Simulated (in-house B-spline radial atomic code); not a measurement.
Atomic self-consistent-field run: the barium ion Ba⁷⁺. Level of theory: scalar-relativistic (X2C) PW91, spin-polarised, spherical fractional occupations, Fermi nucleus of rms radius 4.8378 fm; calculated with a radial B-spline atomic code at the basis-set limit.

Command:
```bash
python run_scf.py task.json out
```
Settings (nuclear radius in fm, mass in u):
```
Z                56
configuration    [Kr] 4d10 5s2 5p1
hamiltonian      x2c
method           pw91,pw91
spin_polarised   True
nucleus          fermi
rms_radius       4.8378
atomic_mass      137.90525
speed_of_light   137.035999084
```

Output (hartree, bohr):
```
 radial grid: 67 intervals, B-splines of order 8, outer radius 18.8312 bohr

 iter        energy (Eh)    residual
    1       -8094.128797    1.31e+00
    2       -8113.698914    7.75e-01
    3       -8123.141595    1.85e-01
    4       -8123.726260    4.43e-02
    5       -8123.748803    2.37e-02
    6       -8123.758237    3.80e-03
    7       -8123.758327    8.47e-05
    8       -8123.758327    8.47e-06
    9       -8123.758327    1.60e-07

 total energy                     -8123.75833
 kinetic                            8674.9620
 electron-nucleus                 -19602.8659
 Hartree                            3002.0681
 exchange-correlation               -197.9226

 orbital      occ     eigenvalue          <r>       <r^2>       <1/r>       r_max
 1s up      1.000     -1369.7495    0.0249397 0.000854205     64.1185     0.01566
 1s down    1.000     -1369.7465    0.0249397 0.000854203     64.1186     0.01566
 2s up      1.000      -219.2729     0.109177   0.0141237     14.6529     0.09277
 2s down    1.000      -219.2715     0.109177   0.0141236     14.6529     0.09277
 2p up      3.000      -197.1864    0.0958351   0.0112263     13.3614     0.07425
 2p down    3.000      -197.1840    0.0958354   0.0112264     13.3613     0.07425
 3s up      1.000       -48.8526      0.29163   0.0973195     5.20234      0.2665
 3s down    1.000       -48.8501     0.291626   0.0973158     5.20234      0.2665
 3p up      3.000       -41.7481     0.289503   0.0972624     4.81856      0.2605
 3p down    3.000       -41.7453     0.289498   0.0972581     4.81859      0.2605
 3d up      5.000       -31.3267     0.266491   0.0838372     4.53791       0.215
 3d down    5.000       -31.3240     0.266484   0.0838316     4.53798       0.215
 4s up      1.000       -12.1349     0.672248    0.509914     2.12719      0.6247
 4s down    1.000       -12.1289      0.67212    0.509639     2.12728      0.6248
 4p up      3.000        -9.8302     0.712206    0.576496     1.93631      0.6526
 4p down    3.000        -9.8236     0.711829     0.57573     1.93694      0.6526
 4d up      5.000        -6.4537     0.790217    0.722678      1.6736      0.6928
 4d down    5.000        -6.4443      0.78865     0.71937     1.67615      0.6927
 5s up      1.000        -4.0837      1.49248     2.47973    0.899983       1.404
 5s down    1.000        -4.0333       1.4905     2.47572    0.903009       1.399
 5p up      1.000        -3.4184      1.64187     3.00775     0.80532       1.539
```


One-electron X2C: radii and densities carry no picture-change correction, so inner-shell <1/r> comes out high (for 1s by about 2 % at Z = 33, 5 % at 54, 10 % at 75, 30 % at 118) and <r> low.

The run behind this took 0.11 s on one thread (processor not recorded).
